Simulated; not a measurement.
All-electron atom: the americium ion Am25+ in [Xe] 4f14 5d2 (the NIST ground configuration). Method: scalar-relativistic Kohn-Sham, PBEsol, spin-polarised, spherical densities, finite nucleus; open shells are filled with parallel spins first (spin-orbit coupling, left out, can overturn this in heavy ions); Fermi nuclear charge, rms radius 5.9048 fm; computed with a radial shooting solver on a logarithmic mesh with Libxc functionals.

X-ray form factor f0, the Fourier transform of the density (f0(0) = 70):

sin(theta)/lambda (1/angstrom)  f0 (electrons)
0.05                                    69.830
0.1                                     69.326
0.15                                    68.502
0.2                                     67.381
0.25                                    65.993
0.3                                     64.375
0.4                                     60.608
0.5                                     56.412
0.6                                     52.089
0.8                                     43.938
1                                       37.116
1.25                                    30.464
1.5                                     25.363
2                                       18.452

The run behind this took 0.26 s (wall time) on one thread (processor not recorded).
